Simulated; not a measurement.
Problem. All-electron atom: Db+ in [Rn] 5f14 6d2 7s2 (the NIST ground configuration). Calculated with a radial shooting solver on a logarithmic mesh with Libxc functionals: scalar-relativistic Kohn-Sham, LDA (Slater exchange, Perdew-Wang correlation), spin-polarised, spherical densities, finite nucleus; open shells are filled with parallel spins first (spin-orbit coupling, left out, can overturn this in heavy ions); Fermi nuclear charge, rms radius 5.96 fm (estimated from 0.836 A^(1/3) + 0.57 fm); hard spherical wall at 5 bohr. Some entries of the table are withheld. Estimate them.

orbital,occ.,eigenvalue (eV),<r^2> (bohr^2)
1s down,1,-161519.8,0.0001758
1s up,1,-161519.8,0.0001758
2s up,1,-31883.99,0.002578
2s down,1,-31883.95,0.002578
2p up,3,-25004.72,0.002516
2p down,3,-25004.68,0.002516
3s up,1,-8385.143,0.01662
3s down,1,-8385.129,0.01662
3p up,3,-6529.578,0.01902
3p down,3,-6529.564,0.01902
3d up,5,-5240.478,0.01607
3d down,5,-5240.454,0.01607
4s up,1,-2303.203,0.07478
4s down,1,-2303.173,0.07478
4p up,3,-1700.708,0.09137
4p down,3,-1700.678,0.09137
4d up,5,-1209.760,0.09852
4d down,5,-1209.725,0.09852
4f up,7,-729.2760,0.09110
4f down,7,-729.2446,0.09110
5s up,1,-557.7804,0.2967
5s down,1,-557.7151,0.2967
5p up,3,-360.7187,0.3898
5p down,3,-360.6589,0.3898
5d up,5,-188.0018,0.5167
5d down,5,-187.9323,0.5164
6s up,1,-91.1686,1.379
6s down,1,-90.7540,1.372
6p up,3,-44.3837,2.251
6p down,3,-43.6088,2.232
5f up,7,-30.5517,0.9725
5f down,7,-30.3222,0.9619
7s up,1,-11.9705,7.499
7s down,1,-10.9947,7.590
6d up,2,-9.5938,5.183
6d down,0,-8.5270,5.226
7p up,0,(1),(2)
7p down,0,(3),(4)
6f up,0,(5),10.04
6f down,0,(6),10.17
7d up,0,12.0570,10.30
7d down,0,12.6463,10.31

Solution. 
(1) 7p up eigenvalue (eV): -2.2371
(2) 7p up <r^2> (bohr^2): 9.615
(3) 7p down eigenvalue (eV): -1.5036
(4) 7p down <r^2> (bohr^2): 9.711
(5) 6f up eigenvalue (eV): 9.3504
(6) 6f down eigenvalue (eV): 10.1213

Cost: the run behind this took 0.37 s of wall time on one thread (processor not recorded).
